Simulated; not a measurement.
Cartesian coordinates (Å):
```xyz
8

C      0.9914     0.2964     0.0409
C      0.4540    -0.9298     0.0243
C     -0.9914    -0.2964    -0.0409
C     -0.4540     0.9298    -0.0243
H      2.0036     0.6945     0.0821
H      0.8474    -1.9444     0.0464
H     -2.0036    -0.6945    -0.0821
H     -0.8474     1.9444    -0.0464
```
Charge +1, spin multiplicity 2.

Computed with frozen-core CCSD(T)/cc-pVTZ // PBE-D3(BJ)/def2-TZVP. The geometry is that of the parent before the electron was removed.

```json
{
 "HF energy": "-153.45351 Ha",
 "MP2 correlation energy": "-0.57646 Ha"
}
```

Task: Estimate the CCSD correlation energy, the (T) correction, the total energy and the T1 diagnostic.

Result: 
```json
{
  "CCSD correlation energy": "-0.60642 Ha",
  "(T) correction": "-0.03101 Ha",
  "CCSD(T) total energy": "-154.09094 Ha",
  "T1 diagnostic": "0.011"
}
```
